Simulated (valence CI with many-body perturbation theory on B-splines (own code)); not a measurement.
**Which ion has this spectrum?**

A relativistic CI+MBPT calculation for an atom or ion with 24 electrons gives these levels (eV):

```csv
J,Parity,E,g
4,even,0.00,1.19
2,even,13.63,1.20
0,even,45.91,
4,even,309.24,1.17
3,even,310.07,1.28
6,even,318.01,1.08
1,even,318.43,1.18
5,even,319.44,1.11
2,even,332.80,1.00
3,even,334.67,1.06
0,even,347.24,
4,even,356.41,1.04
3,even,359.63,1.04
1,even,360.03,1.29
```

The energies are calculated, and their last digits are not significant.

Question: Which is it?
A. Es75+
B. Rf80+
C. No78+
D. Db81+

Answer: C. No78+, ground level (3d3/2^4 3d5/2^2) J=4.

Run time: the calculation behind this took 2.9 min of wall time on one thread of Intel Xeon at 2.3 GHz. The host was shared with other jobs.
